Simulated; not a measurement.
CH6FNOSi can be A, `NC[SiH](O)F`, or B, `CO[SiH](N)F`.

Gas-phase electronic energies from the program, PBE0-D4/def2-TZVP geometries. CBS: MP2 limit from def2 TZ/QZ plus the TZ coupled-cluster correction, frozen cores. DFT in def2-TZVPP. B3LYP here is the variant with VWN-RPA as its local correlation; programs differ in this. Each species was taken in one conformer, which may not be the lowest.

(1) Which is lower in electronic energy at CCSD(T)/CBS, and by how much? (An estimate is asked.)

(2) Give E(B) − E(A) in kcal/mol with B3LYP, B3LYP-D4, r2SCAN-D4, HF/def2-TZVPP, PBE-D4, MP2/def2-TZVPP, CCSD(T)/def2-SVP. (An estimate is asked.)

(3) Does the order hold for the free energy at 298.15 K (harmonic terms from PBE0-D4)? (An estimate is asked.)

Largest T1 diagnostic: 0.011.

Answers

(1) Computed: B, by 15.0 kcal/mol.

(2) The calculation gave: B3LYP -16.3, B3LYP-D4 -16.0, r2SCAN-D4 -15.2, HF/def2-TZVPP -20.5, PBE-D4 -12.5, MP2/def2-TZVPP -15.0, CCSD(T)/def2-SVP -13.8. None reverses the order clearly.

(3) The program gave: Yes: G(B) − G(A) = -16.4 kcal/mol, for one conformer each. Modes under 60 cm⁻¹, often nearly free rotors, make the harmonic entropy too high.

In def2-TZVPP, CCSD(T) changes the Hartree–Fock value by +5.5 kcal/mol (the triples alone add +0.7 kcal/mol) and MP2 changes it by +5.5 kcal/mol. Leaving LDA and LC-ωPBE aside and taking each functional with its dispersion term where it has one, the values, not all of them listed here, spread over 5.3 kcal/mol, from BHLYP-D4 to revPBE-D4.

Wall times of runs on species here (11 atoms): revPBE-D4/def2-TZVPP single point (2 runs), 1.9 to 2.2 s each; BHLYP-D4/def2-TZVPP single point (2 runs), 1.6 to 3.3 s each; CCSD(T)/def2-SVP single point (2 runs), 3.2 to 6 s each; CCSD(T)/def2-TZVPP single point (2 runs), 45 s to 3.4 min each. They ran on 4 threads of Arm Neoverse V1 (where recorded). Some hosts were shared, and the program was a development build.
